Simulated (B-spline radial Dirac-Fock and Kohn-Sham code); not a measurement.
Two-hole binding energies of Cf⁷⁶⁺

System: the Cf⁷⁶⁺ ion in the configuration [Ar] 3d4.

Level of theory: ΔSCF Dirac-Fock with Breit, self-energy and vacuum polarisation, finite nucleus, configuration average; an atomic code on a B-spline grid. U is the two-hole binding energy less the two single-hole energies, the effective repulsion of the holes after relaxation. Each two-hole energy is an average over J within one jj subconfiguration.

```
          holes  E(a) (eV)  E(b) (eV)  E(ab) (eV)  U (eV)
           1s⁻²   141311.7   141311.7    285039.4  2415.9
   1s⁻¹ 2p1/2⁻¹   141311.7    31342.4    173490.7   836.5
   1s⁻¹ 3p1/2⁻¹   141311.7    11948.1    153584.3   324.4
   2s⁻¹ 2p1/2⁻¹    32201.4    31342.4     64004.9   461.0
2p1/2⁻¹ 2p3/2⁻¹    31342.4    26076.1     57899.7   481.2
        2p3/2⁻²    26076.1    26076.1     52598.2   446.1
   2s⁻¹ 3p1/2⁻¹    32201.4    11948.1     44403.3   253.8
   2p1/2⁻¹ 3s⁻¹    31342.4    12308.4           ?       ?
   2s⁻¹ 3p3/2⁻¹    32201.4    10580.4     43008.2   226.3
2p1/2⁻¹ 3p3/2⁻¹    31342.4    10580.4     42159.6   236.7
   2p3/2⁻¹ 3s⁻¹    26076.1    12308.4     38618.9   234.4
2p3/2⁻¹ 3p1/2⁻¹    26076.1    11948.1     38276.7   252.5
3p1/2⁻¹ 3p3/2⁻¹    11948.1    10580.4     22706.5   178.0
        3p3/2⁻²    10580.4    10580.4     21331.5   170.7
```

**Question.** Give the missing two-hole energy and U.

**Answer.** E(ab) = 43895.3 eV and U = 244.5 eV.

Values without a named source are computed, but for edge energies of neutral atoms, which are taken from tables.
